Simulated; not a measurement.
**Nudged elastic band run: Be12Pd**

Input:

```yaml
crystal:
  lattice:
    - [4.58, 0.0, 0.0]
    - [2.29, 3.966396, 0.0]
    - [0.0, 0.0, 15.58843]
  atoms:
    - { symbol: Be, position: [0.0, 0.0, 0.0641501] }
    - { symbol: Be, position: [0.5, 0.0, 0.0641501] }
    - { symbol: Be, position: [0.0, 0.5, 0.0641501] }
    - { symbol: Be, position: [0.5, 0.5, 0.0641501] }
    - { symbol: Be, position: [-0.16562427, 0.33114957, 0.18194149] }
    - { symbol: Be, position: [0.33335151, 0.33361095, 0.18313212] }
    - { symbol: Be, position: [-0.16567247, 0.83424304, 0.18169857] }
    - { symbol: Be, position: [0.33127663, 0.83426995, 0.18182986] }
    - { symbol: Be, position: [-2.846e-05, -0.00043068, 0.30700709] }
    - { symbol: Be, position: [0.49677484, 0.00630447, 0.29676049] }
    - { symbol: Be, position: [0.00584194, 0.49694315, 0.29705029] }
    - { symbol: Be, position: [0.49744345, 0.49731745, 0.29739662] }
    - { symbol: Pd, position: [0.66697523, 0.67084215, 0.40871178] }
basis:
  ecutwfc: 420.0
kpoints:
  mp_grid: { grid: [5, 5, 1] }
hamiltonian:
  xc: pbe
scf:
  occupations: { method: fermi_dirac, width: 0.1 }
  lower_state_search: "off"
neb:
  images: 5
  f_tol: 0.05
  initial_path: idpp
  max_iterations: 36
  optimiser: lbfgs
  constraints: [{ sites: [0, 1, 2, 3] }]
  final_atoms:
    - { symbol: Be, position: [0.0, 0.0, 0.0641501] }
    - { symbol: Be, position: [0.5, 0.0, 0.0641501] }
    - { symbol: Be, position: [0.0, 0.5, 0.0641501] }
    - { symbol: Be, position: [0.5, 0.5, 0.0641501] }
    - { symbol: Be, position: [-0.16872335, 0.33426991, 0.18182986] }
    - { symbol: Be, position: [0.33432755, 0.334243, 0.18169857] }
    - { symbol: Be, position: [-0.16664847, 0.83361091, 0.18313212] }
    - { symbol: Be, position: [0.33437575, 0.83114953, 0.18194149] }
    - { symbol: Be, position: [-0.00255653, -0.00268259, 0.29739662] }
    - { symbol: Be, position: [0.50584196, -0.00305689, 0.29705029] }
    - { symbol: Be, position: [-0.00322514, 0.50630443, 0.29676049] }
    - { symbol: Be, position: [0.49997156, 0.49956928, 0.30700709] }
    - { symbol: Pd, position: [1.16697525, 0.17084211, 0.40871178] }
  order_check: true
```

Launched with:

```bash
$ dft run input.yaml --threads 1 --pin off --max-ram 3072MiB --backend cpu --events-out ev --progress --plain --runs-dir out
```

Output, in part (warnings, iteration lines):

```
NEB end point (image 0): max|allowed force component| = 5.150e-3 eV/Å (the criterion of neb.relax_end_points is 1.000e-2)
NEB end point (image 6): max|allowed force component| = 5.147e-3 eV/Å (the criterion of neb.relax_end_points is 1.000e-2)
NEB iter   1: max|band force component| = 1.040e0 eV/Å  barrier→ = 0.4635 eV  barrier← = 0.4635 eV  Δτ_max = 0.0161 Å  (55 SCF iters)
NEB iter   2: max|band force component| = 9.597e-1 eV/Å  barrier→ = 0.4296 eV  barrier← = 0.4296 eV  Δτ_max = 0.2000 Å  (27 SCF iters)
NEB iter   3: max|band force component| = 3.894e-1 eV/Å  barrier→ = 0.1246 eV  barrier← = 0.1246 eV  CI = image 3  Δτ_max = 0.0083 Å  (38 SCF iters)
NEB iter   4: max|band force component| = 3.704e-1 eV/Å  barrier→ = 0.1171 eV  barrier← = 0.1171 eV  CI = image 3  Δτ_max = 0.1359 Å  (23 SCF iters)
NEB iter   5: max|band force component| = 1.889e-1 eV/Å  barrier→ = 0.0462 eV  barrier← = 0.0462 eV  CI = image 3  Δτ_max = 0.0713 Å  (33 SCF iters)
NEB iter   6: max|band force component| = 3.851e-1 eV/Å  barrier→ = 0.0357 eV  barrier← = 0.0357 eV  CI = image 3  Δτ_max = 0.0061 Å  (31 SCF iters)
NEB iter   7: max|band force component| = 2.837e-1 eV/Å  barrier→ = 0.0317 eV  barrier← = 0.0317 eV  CI = image 3  Δτ_max = 0.0292 Å  (23 SCF iters)
NEB iter   8: max|band force component| = 1.899e-1 eV/Å  barrier→ = 0.0209 eV  barrier← = 0.0209 eV  CI = image 3  Δτ_max = 0.0281 Å  (28 SCF iters)
NEB iter   9: max|band force component| = 2.618e-1 eV/Å  barrier→ = 0.0155 eV  barrier← = 0.0155 eV  CI = image 2  Δτ_max = 0.0041 Å  (28 SCF iters)
NEB iter  10: max|band force component| = 1.999e-1 eV/Å  barrier→ = 0.0143 eV  barrier← = 0.0143 eV  CI = image 2  Δτ_max = 0.0268 Å  (23 SCF iters)
NEB iter  11: max|band force component| = 1.846e-1 eV/Å  barrier→ = 0.0094 eV  barrier← = 0.0094 eV  CI = image 2  Δτ_max = 0.0355 Å  (28 SCF iters)
NEB iter  12: max|band force component| = 2.250e-1 eV/Å  barrier→ = 0.0082 eV  barrier← = 0.0082 eV  CI = image 5  Δτ_max = 0.0044 Å  (28 SCF iters)
NEB iter  13: max|band force component| = 1.786e-1 eV/Å  barrier→ = 0.0080 eV  barrier← = 0.0080 eV  CI = image 5  Δτ_max = 0.0222 Å  (23 SCF iters)
NEB iter  14: max|band force component| = 1.331e-1 eV/Å  barrier→ = 0.0072 eV  barrier← = 0.0072 eV  CI = image 5  Δτ_max = 0.0237 Å  (28 SCF iters)
NEB iter  15: max|band force component| = 1.970e-1 eV/Å  barrier→ = 0.0066 eV  barrier← = 0.0066 eV  CI = image 1  Δτ_max = 0.0032 Å  (27 SCF iters)
NEB iter  16: max|band force component| = 1.525e-1 eV/Å  barrier→ = 0.0065 eV  barrier← = 0.0065 eV  CI = image 1  Δτ_max = 0.0210 Å  (20 SCF iters)
NEB iter  17: max|band force component| = 1.436e-1 eV/Å  barrier→ = 0.0058 eV  barrier← = 0.0058 eV  CI = image 1  Δτ_max = 0.0271 Å  (28 SCF iters)
NEB iter  18: max|band force component| = 1.620e-1 eV/Å  barrier→ = 0.0051 eV  barrier← = 0.0051 eV  CI = image 1  Δτ_max = 0.0033 Å  (28 SCF iters)
NEB iter  19: max|band force component| = 1.429e-1 eV/Å  barrier→ = 0.0050 eV  barrier← = 0.0050 eV  CI = image 1  Δτ_max = 0.0180 Å  (20 SCF iters)
NEB iter  20: max|band force component| = 1.055e-1 eV/Å  barrier→ = 0.0044 eV  barrier← = 0.0044 eV  CI = image 1  Δτ_max = 0.0190 Å  (26 SCF iters)
NEB iter  21: max|band force component| = 1.446e-1 eV/Å  barrier→ = 0.0039 eV  barrier← = 0.0039 eV  CI = image 1  Δτ_max = 0.0025 Å  (25 SCF iters)
NEB iter  22: max|band force component| = 1.134e-1 eV/Å  barrier→ = 0.0038 eV  barrier← = 0.0038 eV  CI = image 1  Δτ_max = 0.0163 Å  (20 SCF iters)
NEB iter  23: max|band force component| = 1.098e-1 eV/Å  barrier→ = 0.0032 eV  barrier← = 0.0032 eV  CI = image 1  Δτ_max = 0.0203 Å  (25 SCF iters)
NEB iter  24: max|band force component| = 1.178e-1 eV/Å  barrier→ = 0.0026 eV  barrier← = 0.0026 eV  CI = image 1  Δτ_max = 0.0025 Å  (25 SCF iters)
NEB iter  25: max|band force component| = 1.104e-1 eV/Å  barrier→ = 0.0025 eV  barrier← = 0.0025 eV  CI = image 1  Δτ_max = 0.0145 Å  (19 SCF iters)
NEB iter  26: max|band force component| = 8.283e-2 eV/Å  barrier→ = 0.0020 eV  barrier← = 0.0020 eV  CI = image 1  Δτ_max = 0.0151 Å  (25 SCF iters)
NEB iter  27: max|band force component| = 1.069e-1 eV/Å  barrier→ = 0.0016 eV  barrier← = 0.0016 eV  CI = image 1  Δτ_max = 0.0019 Å  (25 SCF iters)
NEB iter  28: max|band force component| = 8.455e-2 eV/Å  barrier→ = 0.0015 eV  barrier← = 0.0015 eV  CI = image 1  Δτ_max = 0.0124 Å  (18 SCF iters)
NEB iter  29: max|band force component| = 8.560e-2 eV/Å  barrier→ = 0.0011 eV  barrier← = 0.0011 eV  CI = image 1  Δτ_max = 0.0015 Å  (25 SCF iters)
NEB iter  30: max|band force component| = 8.365e-2 eV/Å  barrier→ = 0.0011 eV  barrier← = 0.0011 eV  CI = image 1  Δτ_max = 0.0235 Å  (18 SCF iters)
NEB iter  31: max|band force component| = 8.235e-2 eV/Å  barrier→ = 0.0004 eV  barrier← = 0.0004 eV  CI = image 1  Δτ_max = 0.0327 Å  (26 SCF iters)
NEB iter  32: max|band force component| = 1.315e-1 eV/Å  barrier→ = -0.0003 eV  barrier← = -0.0003 eV  CI = image 1  Δτ_max = 0.0023 Å  (26 SCF iters)
NEB iter  33: max|band force component| = 9.575e-2 eV/Å  barrier→ = -0.0004 eV  barrier← = -0.0004 eV  CI = image 1  Δτ_max = 0.0082 Å  (20 SCF iters)
NEB iter  34: max|band force component| = 6.001e-2 eV/Å  barrier→ = -0.0005 eV  barrier← = -0.0005 eV  CI = image 1  Δτ_max = 0.0049 Å  (23 SCF iters)
NEB iter  35: max|band force component| = 6.178e-2 eV/Å  barrier→ = -0.0006 eV  barrier← = -0.0006 eV  CI = image 1  Δτ_max = 0.0010 Å  (20 SCF iters)
NEB iter  36: max|band force component| = 6.062e-2 eV/Å  barrier→ = -0.0007 eV  barrier← = -0.0007 eV  CI = image 1  Δτ_max = 0.0157 Å  (16 SCF iters)
Error: NEB band did not converge after 36 iterations: max|band force component| = 6.06e-2 eV/Å (threshold 5.0e-2); raise `neb.max_iterations` in a new run, which can start from the last band evaluated (`neb.initial_path`, with `crystal.atoms` and `neb.final_atoms` set to its first and last images), …
```

The run ended unconverged. The band didn't meet its force threshold, so its energies are provisional: the largest band force was still 0.06 eV/Å, and over the last iterations the top stayed at 0.00 eV. Inner images lie below an end point, which means an intermediate or an end that isn't the lowest structure nearby. Limits of this set-up: coarse k mesh, thin slab, slab without dipole correction.

Final band:

| image | path coordinate (Å) | energy (eV) |
| --- | --- | --- |
| 0 | 0.00 | 0.000 |
| 1 | 0.41 | -0.001 |
| 2 | 0.85 | -0.025 |
| 3 | 1.30 | -0.047 |
| 4 | 1.75 | -0.028 |
| 5 | 2.19 | -0.002 |
| 6 | 2.63 | 0.000 |

The run took 25 min on 1 thread of Arm Neoverse V1 (shared host), peak memory 0.74 GiB.
